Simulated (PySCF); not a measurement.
Members of one series of related molecules.

All values: PBE0/pcSseg-1 (PySCF) at GFN2-xTB geometries, gas phase, one conformer each.

Question: Rank by HOMO energy, lowest first.
A. `[SiH3]O[C@@H](CCl)[Si](Cl)(Cl)Cl`
B. `Cl[Si](Cl)([C@H](COC)CCl)Cl`
C. `ClC[C@H](C(Cl)Cl)[Si](Cl)(Cl)Cl`
D. `C[C@H](CCl)[Si](Cl)(Cl)Cl`
E. `C=CC[C@H](CCl)[Si](Cl)(Cl)Cl`

Answer: C (-8.78 eV), D (-8.62 eV), A (-8.32 eV), B (-7.99 eV), E (-7.78 eV).

Question: Rank by the lowest Hirshfeld charge on any atom, lowest value first.
A. `COC[C@H](CCl)[Si](Cl)(Cl)Cl`
B. `F[C@@H](CCl)[Si](Cl)(Cl)Cl`
C. `Cl[Si]([C@H](C(=O)C)CCl)(Cl)Cl`
D. `[Si](Cl)(Cl)(Cl)CCCl`
E. `CO[C@@H](CCl)[Si](Cl)(Cl)Cl`

Answer: C (-0.220 e), D (-0.167 e), E (-0.137 e), A (-0.125 e), B (-0.110 e).

Question: Rank by LUMO energy, highest first.
A. `CC(=O)[C@H](CCl)[Si](Cl)(Cl)Cl`
B. `F[C@@H](CCl)[Si](Cl)(Cl)Cl`
C. `ClCC[Si](Cl)(Cl)Cl`
D. `COC[C@H](CCl)[Si](Cl)(Cl)Cl`
E. `CO[C@@H](CCl)[Si](Cl)(Cl)Cl`
F. `ClC[C@H](C(Cl)Cl)[Si](Cl)(Cl)Cl`

Answer: E (0.23 eV), D (0.09 eV), C (-0.11 eV), B (-0.37 eV), F (-0.63 eV), A (-1.22 eV).

All values together:

| SMILES | change | formula | μ (D) | HOMO (eV) | LUMO (eV) | lowest IAO charge (e) | highest IAO charge (e) | lowest Hirshfeld charge (e) | highest Hirshfeld charge (e) |
| --- | --- | --- | --- | --- | --- | --- | --- | --- | --- |
| ClCC[Si](Cl)(Cl)Cl | parent | C2H4Cl4Si | 0.37 | -8.65 | -0.11 | -0.556 (C) | +1.054 (Si) | -0.167 (C) | +0.375 (Si) |
| C=CC[C@H](CCl)[Si](Cl)(Cl)Cl | H on C replaced by allyl | C5H8Cl4Si | 0.70 | -7.78 | -0.22 | -0.386 (C) | +1.039 (Si) | -0.115 (C) | +0.371 (Si) |
| F[C@@H](CCl)[Si](Cl)(Cl)Cl | H on C replaced by F | C2H3Cl4FSi | 1.71 | -8.71 | -0.37 | -0.313 (F) | +1.038 (Si) | -0.110 (F) | +0.359 (Si) |
| COC[C@H](CCl)[Si](Cl)(Cl)Cl | H on C replaced by CH2OCH3 | C4H8Cl4OSi | 2.23 | -7.99 | 0.09 | -0.396 (O) | +1.047 (Si) | -0.125 (O) | +0.365 (Si) |
| [SiH3]O[C@@H](CCl)[Si](Cl)(Cl)Cl | H on C replaced by OSiH3 | C2H6Cl4OSi2 | 2.77 | -8.32 | -0.36 | -0.640 (O) | +1.044 (Si) | -0.217 (O) | +0.388 (Si) |
| ClC[C@H](C(Cl)Cl)[Si](Cl)(Cl)Cl | H on C replaced by CHCl2 | C3H4Cl6Si | 1.12 | -8.78 | -0.63 | -0.397 (C) | +1.030 (Si) | -0.133 (C) | +0.349 (Si) |
| CC(=O)[C@H](CCl)[Si](Cl)(Cl)Cl | H on C replaced by COCH3 | C4H6Cl4OSi | 2.20 | -7.80 | -1.22 | -0.476 (C) | +1.051 (Si) | -0.220 (O) | +0.371 (Si) |
| C[C@H](CCl)[Si](Cl)(Cl)Cl | H on C replaced by CH3 | C3H6Cl4Si | 0.56 | -8.62 | -0.08 | -0.422 (C) | +1.041 (Si) | -0.127 (C) | +0.373 (Si) |
| CO[C@@H](CCl)[Si](Cl)(Cl)Cl | H on C replaced by OCH3 | C3H6Cl4OSi | 3.46 | -8.00 | 0.23 | -0.388 (O) | +1.046 (Si) | -0.137 (O) | +0.348 (Si) |

Conformers: `[Cl:1][CH2:2][CH2:3][Si:4]([Cl:5])([Cl:6])[Cl:7]` with Cl1–C2–C3–Si4 180°; `[CH2:1]=[CH:2][CH2:3][C@H:4]([CH2:5][Cl:6])[Si:7]([Cl:8])([Cl:9])[Cl:10]` with C1–C2–C3–C4 116°, C2–C3–C4–C5 69°, C3–C4–C5–Cl6 62°; `[F:1][C@@H:2]([CH2:3][Cl:4])[Si:5]([Cl:6])([Cl:7])[Cl:8]` with F1–C2–C3–Cl4 -71°; `[CH3:1][O:2][CH2:3][C@H:4]([CH2:5][Cl:6])[Si:7]([Cl:8])([Cl:9])[Cl:10]` with C1–O2–C3–C4 173°, O2–C3–C4–C5 80°, C3–C4–C5–Cl6 67°; `[SiH3:1][O:2][C@@H:3]([CH2:4][Cl:5])[Si:6]([Cl:7])([Cl:8])[Cl:9]` with Si1–O2–C3–C4 90°, O2–C3–C4–Cl5 179°; `[Cl:1][CH2:2][C@H:3]([CH:4]([Cl:5])[Cl:6])[Si:7]([Cl:8])([Cl:9])[Cl:10]` with Cl1–C2–C3–C4 -179°, C2–C3–C4–Cl5 -62°; `[CH3:1][C:2](=[O:3])[C@H:4]([CH2:5][Cl:6])[Si:7]([Cl:8])([Cl:9])[Cl:10]` with C1–C2–C4–C5 -133°, C2–C4–C5–Cl6 69°; `[CH3:1][C@H:2]([CH2:3][Cl:4])[Si:5]([Cl:6])([Cl:7])[Cl:8]` with C1–C2–C3–Cl4 64°; `[CH3:1][O:2][C@@H:3]([CH2:4][Cl:5])[Si:6]([Cl:7])([Cl:8])[Cl:9]` with C1–O2–C3–C4 77°, O2–C3–C4–Cl5 175°.

Question: Give the shifts from the parent, `ClCC[Si](Cl)(Cl)Cl`.

Answer: 
```csv
SMILES,change in μ (D),change in HOMO (eV),change in LUMO (eV)
C=CC[C@H](CCl)[Si](Cl)(Cl)Cl,+0.33,+0.87,-0.11
F[C@@H](CCl)[Si](Cl)(Cl)Cl,+1.34,-0.06,-0.26
COC[C@H](CCl)[Si](Cl)(Cl)Cl,+1.86,+0.66,+0.20
[SiH3]O[C@@H](CCl)[Si](Cl)(Cl)Cl,+2.40,+0.33,-0.25
ClC[C@H](C(Cl)Cl)[Si](Cl)(Cl)Cl,+0.75,-0.13,-0.52
CC(=O)[C@H](CCl)[Si](Cl)(Cl)Cl,+1.83,+0.85,-1.11
C[C@H](CCl)[Si](Cl)(Cl)Cl,+0.19,+0.03,+0.03
CO[C@@H](CCl)[Si](Cl)(Cl)Cl,+3.09,+0.65,+0.34
```

Time and hardware: 9 timed runs behind this (PBE0/pcSseg-1 NMR shielding; inputs of 11 to 18 atoms) took 48 s to 2 min of wall time each (median 82 s), on one thread of Arm Neoverse N1 or Arm Neoverse V1. The hosts were shared with other jobs, which can slow a run.
